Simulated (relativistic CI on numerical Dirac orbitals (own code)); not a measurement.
## Slater and spin-orbit integrals, Ra¹⁸⁺

These numbers are calculated, not measured: Dirac-Coulomb-Breit CI, orbitals from a KLI potential per configuration, a model potential for QED, unscaled Slater integrals (own radial code, finite nucleus).

Slater integrals F^k, G^k are unscaled and averaged over j, outside the closed core [Kr] 4d10 4f14; ζ comes from projecting the Hamiltonian with its Breit term on Σ l·s of the shell.

- 5s²5p⁶5d²: F^2(5d,5d) = 121930, F^4(5d,5d) = 84123, ζ(5d) = 24010 cm⁻¹; <r>(5d) = 0.8648, <r^2>(5d) = 0.8389 (bohr units).
- 5s²5p⁶5d5f: ζ(5d) = 24205, F^2(5d,5f) = 108100, F^4(5d,5f) = 73055, G^1(5d,5f) = 132830, G^3(5d,5f) = 84516, G^5(5d,5f) = 61444, ζ(5f) = 3020 cm⁻¹; <r>(5d) = 0.8642, <r^2>(5d) = 0.8381, <r>(5f) = 1.008, <r^2>(5f) = 1.149 (bohr units).
- 5s²5p⁵5d³: ζ(5p) = 241980, F^2(5d,5d) = 122060, F^4(5d,5d) = 84211, F^2(5p,5d) = 126940, G^1(5p,5d) = 157320, G^3(5p,5d) = 100330, ζ(5d) = 24184 cm⁻¹; <r>(5p) = 0.7693, <r^2>(5p) = 0.6616, <r>(5d) = 0.8636, <r^2>(5d) = 0.8367 (bohr units).

**Question.** Give the Racah parameters of the d shell in 5s²5p⁶5d².

**Answer.** B = F²/49 − 5F⁴/441 = 1535 cm⁻¹ and C = 35F⁴/441 = 6676 cm⁻¹.

In this model ζ of a weakly bound d, f or g electron outside closed shells comes out too small, for d by up to a factor of two or three and at times with the wrong sign; that of an outer p electron is too small as well.

Averages of the first 10 configurations, taken without configuration mixing, which lowers the lowest level and can move excited configurations by several eV; other configurations of the list can lie among them:

| Configuration | Parity | States | Average energy above the lowest level (eV) |
| --- | --- | --- | --- |
| 5s²5p⁶5d² | even | 45 | 12.1 |
| 5s²5p⁶5d5f | odd | 140 | 121.4 |
| 5s²5p⁵5d³ | odd | 720 | 120.6 |
| 5s²5p⁶5d6s | even | 20 | 102.6 |
| 5s²5p⁶5f² | even | 91 | 232.0 |
| 5s²5p⁶5d5g | even | 180 | 206.8 |
| 5s5p⁶5d³ | even | 240 | 213.6 |
| 5s²5p⁶5d6p | odd | 60 | 137.8 |
| 5s²5p⁵5d²5f | even | 3780 | 228.9 |
| 5s²5p⁶6s² | even | 1 | 196.3 |

The calculation behind this took 3.1 s of wall time on one thread of Intel Xeon Platinum 8488C (Sapphire Rapids). The host was shared with other jobs.
